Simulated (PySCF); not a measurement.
PySCF input for C2H8N2OSi, SMILES C/C=N\[Si@H](N)O, PBE/def2-TZVP. Geometry: PBE0-D3(BJ)/def2-SVP. The structure was generated by enumeration; whether it is a known compound was not checked. One conformer was computed; it need not be the lowest.

```python
import numpy as np
from pyscf import gto, scf, dft, lo
from pyscf.data import radii
from pyscf.prop.polarizability import rks as pol

mol = gto.M(
    atom='''
    C     2.54666910   -0.65314052    0.48900983
    C     1.64770522   -0.76696250   -0.70598421
    N     0.43264272   -0.44252103   -0.80821619
    Si   -0.71446804    0.21825353    0.31687434
    N    -2.25130987   -0.49992581    0.04396297
    O    -0.72167812    1.84513946   -0.03036573
    H     2.01793056   -0.27744013    1.37546061
    H     3.38264010    0.02718132    0.25552259
    H     2.99794104   -1.63195088    0.72045496
    H     2.15297185   -1.18608972   -1.60328294
    H    -0.42375021   -0.00614801    1.76804520
    H    -2.69375184   -1.05408531    0.76620130
    H    -2.50384873   -0.81955920   -0.88450675
    H    -1.58973098    2.24917301    0.06040898
    ''',
    basis='def2-TZVP',
    charge=0,
    spin=0,
    max_memory=1600,
    verbose=4,
)
mf = dft.RKS(mol, xc='pbe').density_fit(auxbasis='def2-universal-jkfit')
mf.grids.level = 3
mf.conv_tol = 1e-10
mf.max_cycle = 100
mf.kernel()
mf.analyze()

# [left out here: the lines that compute and print the populations, bond orders and multipoles]
```

Program output:

```
PySCF version 2.14.0

[INPUT] verbose = 4
[INPUT] num. atoms = 14
[INPUT] num. electrons = 56
[INPUT] charge = 0
[INPUT] spin (= nelec alpha-beta = 2S) = 0
[INPUT] symmetry False subgroup None
[INPUT] Mole.unit = angstrom
[INPUT] Symbol           X                Y                Z      unit          X                Y                Z       unit  Magmom
[INPUT]  1 C      2.546669100000  -0.653140520000   0.489009830000 AA    4.812507128893  -1.234256703656   0.924094650920 Bohr   0.0
[INPUT]  2 C      1.647705220000  -0.766962500000  -0.705984210000 AA    3.113711599816  -1.449349072812  -1.334116805167 Bohr   0.0
[INPUT]  3 N      0.432642720000  -0.442521030000  -0.808216190000 AA    0.817576250587  -0.836243551060  -1.527307248539 Bohr   0.0
[INPUT]  4 Si    -0.714468040000   0.218253530000   0.316874340000 AA   -1.350148920355   0.412439397420   0.598805718502 Bohr   0.0
[INPUT]  5 N     -2.251309870000  -0.499925810000   0.043962970000 AA   -4.254359075830  -0.944722863501   0.083077972922 Bohr   0.0
[INPUT]  6 O     -0.721678120000   1.845139460000  -0.030365730000 AA   -1.363773996891   3.486808241028  -0.057382913272 Bohr   0.0
[INPUT]  7 H      2.017930560000  -0.277440130000   1.375460610000 AA    3.813336096790  -0.524285861664   2.599243848027 Bohr   0.0
[INPUT]  8 H      3.382640100000   0.027181320000   0.255522590000 AA    6.392263366971   0.051365250504   0.482867713740 Bohr   0.0
[INPUT]  9 H      2.997941040000  -1.631950880000   0.720454960000 AA    5.665287503194  -3.083940211943   1.361462559484 Bohr   0.0
[INPUT] 10 H      2.152971850000  -1.186089720000  -1.603282940000 AA    4.068527150398  -2.241384729962  -3.029765656787 Bohr   0.0
[INPUT] 11 H     -0.423750210000  -0.006148010000   1.768045200000 AA   -0.800771842127  -0.011618055111   3.341121203852 Bohr   0.0
[INPUT] 12 H     -2.693751840000  -1.054085310000   0.766201300000 AA   -5.090453225143  -1.991932547827   1.447910613286 Bohr   0.0
[INPUT] 13 H     -2.503848730000  -0.819559200000  -0.884506750000 AA   -4.731588357040  -1.548742430868  -1.671475512829 Bohr   0.0
[INPUT] 14 H     -1.589730980000   2.249173010000   0.060408980000 AA   -3.004156163936   4.250320995664   0.114156427664 Bohr   0.0

nuclear repulsion = 304.222772692491
number of shells = 100
number of NR pGTOs = 357
number of NR cGTOs = 240
basis = def2-TZVP
ecp = {}


[settings echo left out]
init E= -555.332689349768
  HOMO = -0.28725428555711  LUMO = -0.116587787874863  gap/eV = 4.64407
cycle= 1 E= -554.74884866698  delta_E= 0.584  |g|= 1.09  |ddm|= 2.81
  HOMO = -0.0610542678881052  LUMO = 0.0217671706920767  gap/eV = 2.25369
cycle= 2 E= -553.8122911917  delta_E= 0.937  |g|= 2.33  |ddm|= 4.26
  HOMO = -0.195213316672313  LUMO = -0.0455791409633903  gap/eV = 4.07175
cycle= 3 E= -554.955480434927  delta_E= -1.14  |g|= 0.338  |ddm|= 3.67
  HOMO = -0.192761745140759  LUMO = -0.0603486537530316  gap/eV = 3.60314
cycle= 4 E= -554.975724645402  delta_E= -0.0202  |g|= 0.185  |ddm|= 0.313
  HOMO = -0.203936086030994  LUMO = -0.0610149875912782  gap/eV = 3.88908
cycle= 5 E= -554.981875778041  delta_E= -0.00615  |g|= 0.0865  |ddm|= 0.168
  HOMO = -0.195870424837137  LUMO = -0.0564728960835055  gap/eV = 3.79320
cycle= 6 E= -554.983374251459  delta_E= -0.0015  |g|= 0.0174  |ddm|= 0.0879
  HOMO = -0.196141659210596  LUMO = -0.0565433940087843  gap/eV = 3.79866
cycle= 7 E= -554.983435777806  delta_E= -6.15e-05  |g|= 0.00739  |ddm|= 0.019
  HOMO = -0.196360049018471  LUMO = -0.0568198249533722  gap/eV = 3.79708
cycle= 8 E= -554.983447021551  delta_E= -1.12e-05  |g|= 0.00158  |ddm|= 0.00604
  HOMO = -0.196264991798321  LUMO = -0.056701245051535  gap/eV = 3.79772
cycle= 9 E= -554.983447594212  delta_E= -5.73e-07  |g|= 0.000488  |ddm|= 0.0019
  HOMO = -0.19630029964648  LUMO = -0.0567467629351341  gap/eV = 3.79745
cycle= 10 E= -554.983447649828  delta_E= -5.56e-08  |g|= 0.000148  |ddm|= 0.000533
  HOMO = -0.196297523450815  LUMO = -0.0567383716750882  gap/eV = 3.79760
cycle= 11 E= -554.983447654324  delta_E= -4.5e-09  |g|= 6.05e-05  |ddm|= 0.000136
  HOMO = -0.196297987002537  LUMO = -0.056740339033226  gap/eV = 3.79756
cycle= 12 E= -554.98344765515  delta_E= -8.26e-10  |g|= 8.1e-06  |ddm|= 4.71e-05
  HOMO = -0.196296742414209  LUMO = -0.0567388303165899  gap/eV = 3.79756
cycle= 13 E= -554.983447655154  delta_E= -3.64e-12  |g|= 7.46e-06  |ddm|= 1.71e-05
  HOMO = -0.196297469136779  LUMO = -0.0567403600809584  gap/eV = 3.79754
Extra cycle  E= -554.983447655117  delta_E= 3.71e-11  |g|= 1.48e-05  |ddm|= 1.57e-05
converged SCF energy = -554.983447655117
**** SCF Summaries ****
Total Energy =                        -554.983447655116606
Nuclear Repulsion Energy =             304.222772692490935
One-electron Energy =                -1367.006653882521505
Two-electron Energy =                  507.800433534913964
Two-electron Coulomb Energy =          564.596947310106657
DFT Exchange-Correlation Energy =      -56.796513775192679
[...]
pop of  2 N 4dz^2         0.00031
pop of  2 N 4dxz          0.00042
pop of  2 N 4dx2-y2       0.00024
pop of  2 N 4f-3          0.00047
pop of  2 N 4f-2          0.00027
pop of  2 N 4f-1          0.00008
pop of  2 N 4f+0          0.00014
pop of  2 N 4f+1          0.00050
pop of  2 N 4f+2          0.00023
pop of  2 N 4f+3          0.00043
pop of  3 Si 1s           1.99998
pop of  3 Si 2s           1.99958
pop of  3 Si 3s           0.90306
pop of  3 Si 4s           0.00591
pop of  3 Si 5s           0.00044
pop of  3 Si 2px          1.99980
pop of  3 Si 2py          1.99979
pop of  3 Si 2pz          1.99979
pop of  3 Si 3px          0.59942
pop of  3 Si 3py          0.54105
pop of  3 Si 3pz          0.75193
pop of  3 Si 4px          0.00835
pop of  3 Si 4py          0.01059
pop of  3 Si 4pz          0.01210
pop of  3 Si 5px          0.00193
pop of  3 Si 5py          0.00210
pop of  3 Si 5pz          0.00104
pop of  3 Si 6px          0.00023
pop of  3 Si 6py          0.00024
pop of  3 Si 6pz          0.00013
pop of  3 Si 3dxy         0.01445
pop of  3 Si 3dyz         0.01504
pop of  3 Si 3dz^2        0.01478
pop of  3 Si 3dxz         0.00565
pop of  3 Si 3dx2-y2      0.01649
pop of  3 Si 4dxy         0.00230
pop of  3 Si 4dyz         0.00138
pop of  3 Si 4dz^2        0.00358
pop of  3 Si 4dxz         0.00194
pop of  3 Si 4dx2-y2      0.00316
pop of  3 Si 4f-3         0.00077
pop of  3 Si 4f-2         0.00037
pop of  3 Si 4f-1         0.00056
pop of  3 Si 4f+0         0.00090
pop of  3 Si 4f+1         0.00058
pop of  3 Si 4f+2         0.00025
pop of  3 Si 4f+3         0.00126
pop of  4 N 1s            1.99989
pop of  4 N 2s            1.33703
pop of  4 N 3s            0.00267
pop of  4 N 4s            0.00256
pop of  4 N 5s            0.00021
pop of  4 N 2px           1.50771
pop of  4 N 2py           1.59986
pop of  4 N 2pz           1.24205
pop of  4 N 3px           0.01071
pop of  4 N 3py           0.01653
pop of  4 N 3pz           0.00147
pop of  4 N 4px           0.00146
pop of  4 N 4py           0.00083
pop of  4 N 4pz           0.00053
pop of  4 N 3dxy          0.00230
pop of  4 N 3dyz          0.00113
pop of  4 N 3dz^2         0.00134
pop of  4 N 3dxz          0.00032
pop of  4 N 3dx2-y2       0.00140
pop of  4 N 4dxy          0.00035
pop of  4 N 4dyz          0.00008
pop of  4 N 4dz^2         0.00012
pop of  4 N 4dxz          0.00031
pop of  4 N 4dx2-y2       0.00026
pop of  4 N 4f-3          0.00042
pop of  4 N 4f-2          0.00035
pop of  4 N 4f-1          0.00047
pop of  4 N 4f+0          0.00023
pop of  4 N 4f+1          0.00034
pop of  4 N 4f+2          0.00003
pop of  4 N 4f+3          0.00035
pop of  5 O 1s            1.99993
pop of  5 O 2s            1.64866
pop of  5 O 3s            0.00362
pop of  5 O 4s            0.00131
pop of  5 O 5s            0.00015
pop of  5 O 2px           1.57693
pop of  5 O 2py           1.61512
pop of  5 O 2pz           1.86635
pop of  5 O 3px           0.00379
pop of  5 O 3py           0.00439
pop of  5 O 3pz           0.00618
pop of  5 O 4px           0.00040
pop of  5 O 4py           0.00140
pop of  5 O 4pz           0.00025
pop of  5 O 3dxy          0.00216
pop of  5 O 3dyz          0.00164
pop of  5 O 3dz^2         0.00275
pop of  5 O 3dxz          0.00170
pop of  5 O 3dx2-y2       0.00420
pop of  5 O 4dxy          0.00022
pop of  5 O 4dyz          0.00030
pop of  5 O 4dz^2         0.00036
pop of  5 O 4dxz          0.00015
pop of  5 O 4dx2-y2       0.00044
pop of  5 O 4f-3          0.00045
pop of  5 O 4f-2          0.00004
pop of  5 O 4f-1          0.00017
pop of  5 O 4f+0          0.00017
pop of  5 O 4f+1          0.00021
pop of  5 O 4f+2          0.00004
pop of  5 O 4f+3          0.00005
pop of  6 H 1s            0.86385
pop of  6 H 2s            0.00376
pop of  6 H 3s            0.00247
pop of  6 H 2px           0.00017
pop of  6 H 2py           0.00009
pop of  6 H 2pz           0.00046
pop of  7 H 1s            0.85448
pop of  7 H 2s            0.00420
pop of  7 H 3s            0.00249
pop of  7 H 2px           0.00040
pop of  7 H 2py           0.00027
pop of  7 H 2pz           0.00009
pop of  8 H 1s            0.85939
pop of  8 H 2s            0.00414
pop of  8 H 3s            0.00245
pop of  8 H 2px           0.00019
pop of  8 H 2py           0.00045
pop of  8 H 2pz           0.00010
pop of  9 H 1s            0.89538
pop of  9 H 2s            0.00497
pop of  9 H 3s            0.00302
pop of  9 H 2px           0.00024
pop of  9 H 2py           0.00016
pop of  9 H 2pz           0.00082
pop of  10 H 1s           1.14978
pop of  10 H 2s           0.00380
pop of  10 H 3s           0.00229
pop of  10 H 2px          0.00043
pop of  10 H 2py          0.00036
pop of  10 H 2pz          0.00398
pop of  11 H 1s           0.74616
pop of  11 H 2s           0.00495
pop of  11 H 3s           0.00405
pop of  11 H 2px          0.00083
pop of  11 H 2py          0.00121
pop of  11 H 2pz          0.00034
pop of  12 H 1s           0.74781
pop of  12 H 2s           0.00573
pop of  12 H 3s           0.00409
pop of  12 H 2px          0.00068
pop of  12 H 2py          0.00107
pop of  12 H 2pz          0.00048
pop of  13 H 1s           0.63497
pop of  13 H 2s           0.00709
pop of  13 H 3s           0.00610
pop of  13 H 2px          0.00100
pop of  13 H 2py          0.00104
pop of  13 H 2pz          0.00179
 [note: PySCF takes these on meta-Lowdin orbitals]
 ** Mulliken atomic charges  **
charge of    0C =     -0.37869
charge of    1C =      0.08635
charge of    2N =     -0.47584
charge of    3Si =      1.07910
charge of    4N =     -0.73335
charge of    5O =     -0.74353
charge of    6H =      0.12921
charge of    7H =      0.13808
charge of    8H =      0.13328
charge of    9H =      0.09541
charge of   10H =     -0.16064
charge of   11H =      0.24247
charge of   12H =      0.24014
charge of   13H =      0.34801
Dipole moment(X, Y, Z, Debye): -0.18002, -1.35654,  0.80286
Mulliken charges [-0.3001 -0.056  -0.1898  0.448  -0.572  -0.4706  0.1279  0.1272  0.1223
  0.0856 -0.0943  0.2282  0.2325  0.311 ] spin [0. 0. 0. 0. 0. 0. 0. 0. 0. 0. 0. 0. 0. 0.]
lowdin charges [-0.3052 -0.2723  0.0385 -0.0831 -0.2383 -0.1048  0.1291  0.1398  0.136
  0.1266 -0.0511  0.1559  0.1571  0.172 ] spin [0. 0. 0. 0. 0. 0. 0. 0. 0. 0. 0. 0. 0. 0.]
meta_lowdin charges [-0.3787  0.0864 -0.4758  1.0791 -0.7334 -0.7435  0.1292  0.1381  0.1333
  0.0954 -0.1606  0.2425  0.2401  0.348 ] spin [0. 0. 0. 0. 0. 0. 0. 0. 0. 0. 0. 0. 0. 0.]
IAO charges [-0.4708  0.0791 -0.5477  1.2594 -0.8569 -0.7918  0.1572  0.1674  0.1625
  0.1217 -0.1957  0.2758  0.2736  0.3661] spin [0. 0. 0. 0. 0. 0. 0. 0. 0. 0. 0. 0. 0. 0.]
bond order C1-C2: Mayer 0.990, Wiberg (Lowdin) 1.338
bond order C1-N3: Mayer -0.027, Wiberg (Lowdin) 0.193
bond order C2-N3: Mayer 2.021, Wiberg (Lowdin) 2.335
bond order C2-Si4: Mayer 0.090, Wiberg (Lowdin) 0.291
bond order N3-Si4: Mayer 1.103, Wiberg (Lowdin) 1.318
bond order Si4-N5: Mayer 1.213, Wiberg (Lowdin) 1.543
bond order Si4-O6: Mayer 1.266, Wiberg (Lowdin) 1.670
bond order C1-H7: Mayer 0.958, Wiberg (Lowdin) 0.891
bond order C1-H8: Mayer 0.935, Wiberg (Lowdin) 0.878
bond order C1-H9: Mayer 0.939, Wiberg (Lowdin) 0.883
bond order C2-H10: Mayer 0.935, Wiberg (Lowdin) 0.844
bond order Si4-H11: Mayer 0.887, Wiberg (Lowdin) 0.883
bond order Si4-H12: Mayer 0.024, Wiberg (Lowdin) 0.101
bond order N5-H12: Mayer 0.919, Wiberg (Lowdin) 0.954
bond order Si4-H13: Mayer 0.023, Wiberg (Lowdin) 0.100
bond order N5-H13: Mayer 0.913, Wiberg (Lowdin) 0.951
bond order Si4-H14: Mayer 0.032, Wiberg (Lowdin) 0.114
bond order O6-H14: Mayer 0.882, Wiberg (Lowdin) 1.017
dipole / D [-0.18   -1.3565  0.8029] traceless quadrupole (Buckingham) / D A [[ 9.9398 -2.0868 -0.1906]
 [-2.0868 -3.5677  0.1245]
 [-0.1906  0.1245 -6.3721]]
ESP charges [-0.5928  0.4926 -0.6413  0.98   -1.1148 -0.6456  0.1747  0.1693  0.149
 -0.004  -0.1888  0.3999  0.4242  0.3976]
Isotropic polarizability 71.9017688381
Polarizability anisotropy 31.6233221679
 [note: PySCF takes this from the diagonal elements only, so it depends on the axes; the off-diagonal elements here (xy -7.91, xz -1.26, yz 2.53 bohr^3) make the full anisotropy larger]
```

Self-consistency was reached.
